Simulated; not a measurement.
Reaction (ligand exchange at the Si–O bond): `O[SiH2]O[SiH2]Cl` + `C=C[SiH](N)Cl` → `C=C[SiH](Cl)N[SiH2]Cl` + `O[SiH2]O`

Program: an electronic-structure code. Geometries: PBE0-D4/def2-TZVP. ΔE: electronic, gas phase. CCSD(T)/CBS is the MP2 limit (def2-TZVPP, def2-QZVPP) plus CCSD(T) − MP2 in def2-TZVPP, frozen cores. DFT in def2-TZVPP. One conformer a species, not always the lowest.

`O[SiH2]O[SiH2]Cl`:

```xyz
10

O     0.057   -1.529   -1.398
Si    0.506    0.042   -1.363
O     0.593    0.619    0.174
Si   -0.111    0.503    1.627
Cl   -1.968   -0.373    1.423
H    -0.840   -1.746   -1.137
H     1.862    0.100   -1.941
H    -0.461    0.893   -2.099
H     0.680   -0.362    2.526
H    -0.318    1.853    2.189
```

`C=C[SiH](N)Cl`:

```xyz
11

C    -1.652    1.086    0.488
C    -0.380    1.001    0.110
Si    0.402   -0.487   -0.662
N     1.783   -0.914    0.239
Cl   -1.049   -1.969   -0.774
H    -2.338    0.254    0.361
H    -2.059    1.987    0.937
H     0.264    1.867    0.259
H     0.846   -0.272   -2.058
H     1.727   -0.993    1.242
H     2.454   -1.562   -0.141
```

`C=C[SiH](Cl)N[SiH2]Cl`:

Z-matrix (Å, degrees):
```
Si
C 1 1.844
N 1 1.721 2 109.5
Cl 1 2.061 2 110.8 3 -119.2
H 1 1.481 2 110.0 3 124.1
C 2 1.330 1 121.0 3 -113.9
H 2 1.088 1 120.0 3 66.1
Si 3 1.713 1 127.9 2 16.4
H 3 1.012 1 115.9 2 -175.9
H 6 1.087 2 121.7 1 -0.3
H 6 1.086 2 122.3 1 179.6
Cl 8 2.063 3 112.9 1 74.7
H 8 1.479 3 108.4 1 -167.4
H 8 1.476 3 110.2 1 -43.7
```

`O[SiH2]O`:

Cartesian coordinates in Å:
```
O -0.040 1.278 0.684
Si -0.182 0.045 -0.390
O 0.434 -1.375 0.158
H -0.538 1.218 1.501
H -1.602 -0.270 -0.671
H 0.549 0.528 -1.584
H 1.380 -1.425 0.302
```

| level | ΔE (eV) |
| --- | --- |
| PBE-D4 | 0.49 |
| PBE | 0.52 |
| PBE0 | 0.54 |
| HF/def2-TZVPP | 0.70 |
| CCSD/def2-TZVPP | 0.57 |
| CCSD(T)/def2-TZVPP | 0.54 |
| MP2/def2-QZVPP | 0.54 |
| CCSD/CBS(def2) | 0.58 |

(1) What does CCSD(T)/CBS give? (An estimate is asked.)

Largest T1 diagnostic among the species: 0.011.

## Answers

(1) The calculation gave: +0.56 eV. The listed levels differ from it by -0.07, -0.04, -0.02, 0.14, 0.01, -0.02, -0.02, 0.02 eV.

The D4 term adds −0.04 eV with B3LYP and −0.03 eV with PBE0; it sums over pairs of atoms, weighted by their polarisabilities, and B3LYP, whose exchange is more repulsive, gets the larger term. In def2-TZVPP, CCSD(T) changes the Hartree–Fock value by −0.16 eV (the triples alone add −0.02 eV) and MP2 changes it by −0.18 eV.

B3LYP here is the variant with VWN-RPA as its local correlation; programs differ in this.

CCSD(T)/CBS has its own doubt, a few kJ/mol and more with outer-core shells, so smaller differences from it don't rank the levels.

Wall-clock times of runs on species here (7 to 14 atoms): PBE-D4/def2-TZVPP single point (4 runs), 0.95 to 4.3 s each on 2 to 4 threads, plus one NVIDIA H100 GPU for one of the runs; MP2/def2-QZVPP single point (4 runs), 4.9 to 28 s each on 2 to 4 threads, plus one NVIDIA H100 GPU for one of the runs; PBE0-D4/def2-TZVP relaxation (4 runs), 6 to 63 s each on 2 to 4 threads, plus one NVIDIA H100 GPU for one of the runs; PBE0-D4/def2-TZVP vibrational analysis (3 runs), 27 s to 2.9 min each on 4 threads. They ran on AMD EPYC 7R13 or Arm Neoverse V1 (where recorded). Some hosts and some GPUs were shared with other jobs. The program was a development build.
